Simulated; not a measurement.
Coupled-cluster diagnostics for BeMe(OMe) (C2H6BeO).

Geometry of the singlet (r2SCAN-D4/def2-TZVP):

| atom | x (Å) | y (Å) | z (Å) |
| --- | --- | --- | --- |
| Be1 | -0.322 | 0.450 | -0.118 |
| C2 | -1.280 | 1.794 | -0.472 |
| H3 | -2.298 | 1.511 | -0.755 |
| H4 | -0.873 | 2.381 | -1.303 |
| H5 | -1.366 | 2.474 | 0.381 |
| O6 | 0.466 | -0.655 | 0.174 |
| C7 | 1.252 | -1.756 | 0.462 |
| H8 | 0.756 | -2.682 | 0.150 |
| H9 | 1.450 | -1.822 | 1.538 |
| H10 | 2.215 | -1.694 | -0.058 |

Correlated methods freeze 3 core orbitals.

**Question.** Estimate the CCSD(T) correlation energy, the shares of MP2 and (T), T1 and the reference's ⟨S²⟩ for: charge 0, singlet, own geometry in def2-TZVPP; and the rough time on 4 threads of Arm Neoverse V1 on a shared host.

**Answer.** 
```json
{"state": "charge 0, singlet, own geometry", "basis": "def2-TZVPP", "correlation (eV)": "-19.715", "MP2 share (%)": "91.8", "(T) share (%)": "3.3", "T1": "0.011", "⟨S²⟩ (pure)": "0.00 (0.00)", "wall time": "52 s"}
```
Customary marks for T1 are 0.02 (closed shells), 0.045 (open shells) and about 0.05 (3d metals). T1 stays under 0.02 throughout.
